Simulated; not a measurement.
Total energies of Cu(THT)(vinyl) (C6H11CuS) from the program at PBE-D4/def2-TZVP, gas phase (1 Eh = 27.2114 eV = 2625.5 kJ/mol). The reference geometry is relaxed at PBE-D4/def2-SVP.

```csv
state,geometry,energy (Eh)
charge 0 singlet,reference,-2273.34707
charge 1 doublet,reference,-2273.06940
charge 0 triplet,relaxed at PBE-D4/def2-SVP,-2273.25993
free Cu atom (doublet),–,-1640.24447
free S atom (triplet),–,-397.93833
free C atom (triplet),–,-37.79597
free H atom (doublet),–,-0.49962
```

**Question.** Work out the vertical ionisation energy to the doublet.

**Answer.** E(charge 1 doublet) − E(charge 0 singlet) = -2273.06940 − (-2273.34707) = 0.27767 Eh = 7.56 eV. For comparison, −ε of the highest occupied level is 4.61 eV at this level, 2.95 eV less.

**Question.** Which of the charge 0 states is lowest, and how far above it are the others?

**Answer.** The singlet. triplet: -2273.25993 − (-2273.34707) = 0.08714 Eh = 228.8 kJ/mol.

**Question.** What is the binding energy per atom against free atoms?

**Answer.** Atoms: 1 × (-1640.24447) + 1 × (-397.93833) + 6 × (-37.79597) + 11 × (-0.49962) = -2270.45444 Eh. Binding: -2270.45444 − (-2273.34707) = 2.89263 Eh = 78.71 eV, or 4.14 eV for each of 19 atoms (no zero-point energy, no counterpoise term).

Timing: 3 timed runs behind this (PBE-D4/def2-TZVP single point; inputs of 19 atoms) needed 3.9 to 12 s of wall time each, on 4 threads of Intel Xeon Platinum 8581C. Launch command: `dft run in.yaml --threads 4 --pin off --events-out ev --progress --plain --max-ram 4787MiB`. The hosts were shared, so the times are rough. The program was a development build.
